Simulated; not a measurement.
Born–Oppenheimer molecular dynamics of BClH₅OP (9 atoms, charge 0, multiplicity 1). It starts at the highest image of a converged band. Of that band: Neighbouring images differ by up to 1.4 eV, so the band resolves the path poorly. A vibrational analysis at the climbing image gives one clearly imaginary mode, 962i cm⁻¹: a first-order saddle point.

These are results of RKS revPBE-D4/6-31G* in the program, not measurements.

- ensemble: NVE (velocity Verlet)
- time step: 0.5 fs
- steps asked: 200
- starting velocities drawn for: 100 K
- seed: 8694

First frame:

```xyz
9
Properties=species:S:1:pos:R:3
B 0.119 0.249 0.260
H -0.136 -0.444 1.369
Cl 1.671 -0.500 -0.350
O -1.028 0.387 -0.543
H -1.299 -0.492 -0.874
P 0.403 2.302 1.049
H 1.821 2.209 0.892
H 0.139 2.591 -0.326
H 0.030 0.583 1.525
```

What does the run give?

The run went to its last step.

| Quantity | Value |
| --- | --- |
| steps done | 200 |
| time covered | 100 fs |
| mean temperature over the second half | 1561 K |
| spread of the potential energy over the second half | 18.7 meV per atom |
| mean potential energy of the second half above the start | -146.9 meV per atom |

The conserved energy stayed within 0.055 meV per atom of its start (net change -0.0029 meV per atom), so the integration is sound. The kinetic energy rose, since the run started high on the potential surface and went downhill. It ends in pieces (BClH3OP + H2), so much of that is their flight and rotation, not heat. A run of 0.1 ps of so small a system gives no equilibrium averages. The orbitals stay closed-shell, which can raise the energy where a bond breaks towards radicals; this wasn't checked here.

What happens to the structure?

Between its relaxed ends the band would form B1–P6, H2–H9 and break B1–H2, P6–H9. These pairs go: B1–P6 2.22 → 2.05 Å, H2–H9 1.05 → 0.76 Å, B1–H2 1.33 → 7.95 Å, P6–H9 1.82 → 9.46 Å. In the last frame they stand as after the step (other bonds may differ from the relaxed reactants and products). Also parted: B1–H9 1.31 → 8.65 Å. It ends as BClH3OP + H2. Pairs count as bonded within 1.25 times the sum of covalent radii (0.12 Å more for H–H). This is one draw of velocities; another would differ in detail.

How do temperature and energy run in time?


```json
{"time (fs)": "0", "T (K)": "100", "potential energy less start (eV)": "0.000", "conserved less start (meV/atom)": "0.00"}
{"time (fs)": "3", "T (K)": "74", "potential energy less start (eV)": "0.023", "conserved less start (meV/atom)": "0.02"}
{"time (fs)": "6", "T (K)": "44", "potential energy less start (eV)": "0.051", "conserved less start (meV/atom)": "0.02"}
{"time (fs)": "9", "T (K)": "30", "potential energy less start (eV)": "0.063", "conserved less start (meV/atom)": "0.02"}
{"time (fs)": "12", "T (K)": "42", "potential energy less start (eV)": "0.053", "conserved less start (meV/atom)": "0.02"}
{"time (fs)": "15", "T (K)": "72", "potential energy less start (eV)": "0.025", "conserved less start (meV/atom)": "0.02"}
{"time (fs)": "18", "T (K)": "102", "potential energy less start (eV)": "-0.002", "conserved less start (meV/atom)": "0.02"}
{"time (fs)": "21", "T (K)": "161", "potential energy less start (eV)": "-0.055", "conserved less start (meV/atom)": "0.03"}
{"time (fs)": "24", "T (K)": "301", "potential energy less start (eV)": "-0.181", "conserved less start (meV/atom)": "0.03"}
{"time (fs)": "27", "T (K)": "550", "potential energy less start (eV)": "-0.407", "conserved less start (meV/atom)": "0.02"}
{"time (fs)": "30", "T (K)": "894", "potential energy less start (eV)": "-0.718", "conserved less start (meV/atom)": "0.03"}
{"time (fs)": "33", "T (K)": "1284", "potential energy less start (eV)": "-1.071", "conserved less start (meV/atom)": "-0.03"}
{"time (fs)": "36", "T (K)": "1610", "potential energy less start (eV)": "-1.367", "conserved less start (meV/atom)": "-0.05"}
{"time (fs)": "39", "T (K)": "1788", "potential energy less start (eV)": "-1.528", "conserved less start (meV/atom)": "-0.01"}
{"time (fs)": "42", "T (K)": "1843", "potential energy less start (eV)": "-1.577", "conserved less start (meV/atom)": "0.00"}
{"time (fs)": "45", "T (K)": "1788", "potential energy less start (eV)": "-1.528", "conserved less start (meV/atom)": "0.00"}
{"time (fs)": "48", "T (K)": "1704", "potential energy less start (eV)": "-1.451", "conserved less start (meV/atom)": "-0.02"}
{"time (fs)": "51", "T (K)": "1612", "potential energy less start (eV)": "-1.369", "conserved less start (meV/atom)": "-0.02"}
{"time (fs)": "54", "T (K)": "1516", "potential energy less start (eV)": "-1.281", "conserved less start (meV/atom)": "0.01"}
{"time (fs)": "57", "T (K)": "1404", "potential energy less start (eV)": "-1.180", "conserved less start (meV/atom)": "0.03"}
{"time (fs)": "60", "T (K)": "1300", "potential energy less start (eV)": "-1.086", "conserved less start (meV/atom)": "0.00"}
{"time (fs)": "63", "T (K)": "1237", "potential energy less start (eV)": "-1.029", "conserved less start (meV/atom)": "-0.01"}
{"time (fs)": "66", "T (K)": "1248", "potential energy less start (eV)": "-1.038", "conserved less start (meV/atom)": "0.01"}
{"time (fs)": "69", "T (K)": "1364", "potential energy less start (eV)": "-1.144", "conserved less start (meV/atom)": "0.02"}
{"time (fs)": "72", "T (K)": "1514", "potential energy less start (eV)": "-1.279", "conserved less start (meV/atom)": "0.01"}
{"time (fs)": "75", "T (K)": "1620", "potential energy less start (eV)": "-1.375", "conserved less start (meV/atom)": "-0.01"}
{"time (fs)": "78", "T (K)": "1683", "potential energy less start (eV)": "-1.433", "conserved less start (meV/atom)": "-0.03"}
{"time (fs)": "81", "T (K)": "1719", "potential energy less start (eV)": "-1.465", "conserved less start (meV/atom)": "0.00"}
{"time (fs)": "84", "T (K)": "1768", "potential energy less start (eV)": "-1.509", "conserved less start (meV/atom)": "0.01"}
{"time (fs)": "87", "T (K)": "1800", "potential energy less start (eV)": "-1.538", "conserved less start (meV/atom)": "0.00"}
{"time (fs)": "90", "T (K)": "1795", "potential energy less start (eV)": "-1.534", "conserved less start (meV/atom)": "-0.02"}
{"time (fs)": "93", "T (K)": "1733", "potential energy less start (eV)": "-1.478", "conserved less start (meV/atom)": "-0.02"}
{"time (fs)": "96", "T (K)": "1658", "potential energy less start (eV)": "-1.410", "conserved less start (meV/atom)": "-0.01"}
{"time (fs)": "99", "T (K)": "1563", "potential energy less start (eV)": "-1.323", "conserved less start (meV/atom)": "0.02"}
```

The run took 8.7 min on 1 thread of Arm Neoverse V1, with other jobs on the host, peak memory 0.12 GiB.
